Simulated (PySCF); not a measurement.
Choosing a molecule for a target property.

Species are written as SMILES; each is one conformer at its optimised geometry, gas phase, non-relativistic unless stated; the electronic structure was computed with PySCF and density fitting.

Dipoles, sizes and rotational constants follow the conformer. The torsions of the flexible species, by atom-mapped SMILES:
- `[CH3:1][S:2]/[CH:3]=[N:4]/[SiH3:5]`: C1–S2–C3–N4 0°
- `[CH3:1]/[C:2]([F:3])=[C:4](/[CH3:5])[C:6](=[O:7])[Cl:8]`: C2–C4–C6–O7 0°
- `[H]/[N:5]=[CH:4]/[C:2](=[CH2:1])[SiH3:3]`: C1–C2–C4–N5 180°
- `[CH:1]#[C:2][P@:3](=[O:4])([OH:5])/[CH:6]=[CH:7]/[CH3:8]`: C2–P3–C6–C7 -123°, H–O5–P3–C2 113°
- `[OH:1][c:2]1[cH:3][cH:4][cH:5][cH:6][c:7]1[F:8]`: H–O1–C2–C3 180°

The conformers of `F[C@@H]1C=C(Cl)COC1` aren't listed.

Task: Wanted: static isotropic polarisability between 78 au and 82 au (CAM-B3LYP/def2-SVPD) and lowest triplet excitation (Tamm–Dancoff) below 3.7 eV (TDA CAM-B3LYP/def2-SVPD), at GFN2-xTB geometries. Which candidate meets both?
A. `F[C@@H]1C=C(Cl)COC1`
B. `[H]/N=C/C(=C)[SiH3]`
C. `C/C(F)=C(/C)C(=O)Cl`
D. `CS/C=N/[SiH3]`
E. `CP(C)C`
F. `C#C[P@](=O)(O)/C=C/C`

Result: C. Computed values:
```
             species  static isotropic polarisability  lowest triplet excitation (Tamm–Dancoff)
              CP(C)C                          65.1 au                                   5.51 eV
 [H]/N=C/C(=C)[SiH3]                          72.6 au                                   3.56 eV
 F[C@@H]1C=C(Cl)COC1                          75.7 au                                   4.14 eV
 C/C(F)=C(/C)C(=O)Cl                          79.8 au                                   3.37 eV
       CS/C=N/[SiH3]                          83.4 au                                   3.81 eV
C#C[P@](=O)(O)/C=C/C                          87.5 au                                   4.36 eV
```

Task: Wanted: smallest rotational constant below 1.3 GHz (GFN2-xTB) and HOMO–LUMO gap above 9 eV (CAM-B3LYP/def2-SVPD), at GFN2-xTB geometries. Which candidate meets both?
A. `C#C[P@@](O)(=O)/C=C/C`
B. `Oc1ccccc1F`
C. `C/C(F)=C(/C)C(=O)Cl`
D. `CS/C=N/[SiH3]`
E. `[H]/N=C/C(=C)[SiH3]`

Result: A. Computed values:
```
              species  smallest rotational constant  HOMO–LUMO gap
  C/C(F)=C(/C)C(=O)Cl                     0.841 GHz        8.28 eV
C#C[P@@](O)(=O)/C=C/C                     0.946 GHz        9.54 eV
        CS/C=N/[SiH3]                     1.235 GHz        8.51 eV
           Oc1ccccc1F                     1.344 GHz        8.67 eV
  [H]/N=C/C(=C)[SiH3]                     2.222 GHz        8.78 eV
```

Task: Wanted: electronic spatial extent ⟨r²⟩ about the centre of nuclear charge above 1300 bohr² (CAM-B3LYP/def2-SVPD) and dipole moment above 1.7 D (CAM-B3LYP/def2-SVPD), at GFN2-xTB geometries. Which candidate meets both?
A. `C/C(F)=C(/C)C(=O)Cl`
B. `C(/[P@@](C#C)(=O)O)=C\C`
C. `Oc1ccccc1F`
D. `CS/C=N/[SiH3]`
E. `[H]/N=C/C(=C)[SiH3]`
F. `CP(C)C`

Result: B. Computed values:
```
                species  electronic spatial extent ⟨r²⟩ about the centre of nuclear charge  dipole moment
                 CP(C)C                                                          435 bohr²         1.22 D
    [H]/N=C/C(=C)[SiH3]                                                          578 bohr²         2.31 D
             Oc1ccccc1F                                                          832 bohr²         0.96 D
          CS/C=N/[SiH3]                                                          941 bohr²         0.13 D
    C/C(F)=C(/C)C(=O)Cl                                                         1257 bohr²         2.14 D
C(/[P@@](C#C)(=O)O)=C\C                                                         1319 bohr²         2.94 D
```

Task: Wanted: HOMO energy above -8.2 eV (CAM-B3LYP/def2-SVPD) and lowest singlet excitation above 6.3 eV (TDDFT CAM-B3LYP/def2-SVPD), at GFN2-xTB geometries. Which candidate meets both?
A. `C#C[P@](=O)(O)/C=C/C`
B. `CP(C)C`
C. `C(=N\[SiH3])/SC`
D. `Oc1ccccc1F`
E. `C/C(F)=C(/C)C(=O)Cl`

Result: B. Computed values:
```
             species  HOMO energy  lowest singlet excitation
C#C[P@](=O)(O)/C=C/C     -9.42 eV                    6.06 eV
 C/C(F)=C(/C)C(=O)Cl     -9.18 eV                    4.66 eV
     C(=N\[SiH3])/SC     -8.25 eV                    4.27 eV
          Oc1ccccc1F     -8.06 eV                    5.31 eV
              CP(C)C     -7.76 eV                    6.48 eV
```

Timing: 7 timed runs behind this (TDDFT CAM-B3LYP/def2-SVPD; inputs of 12 to 15 atoms) needed 26 to 60 s of wall time each (median 40 s), on one thread of various Arm Neoverse and Intel Xeon processors (where recorded). Some hosts were shared with other jobs, which can slow a run.
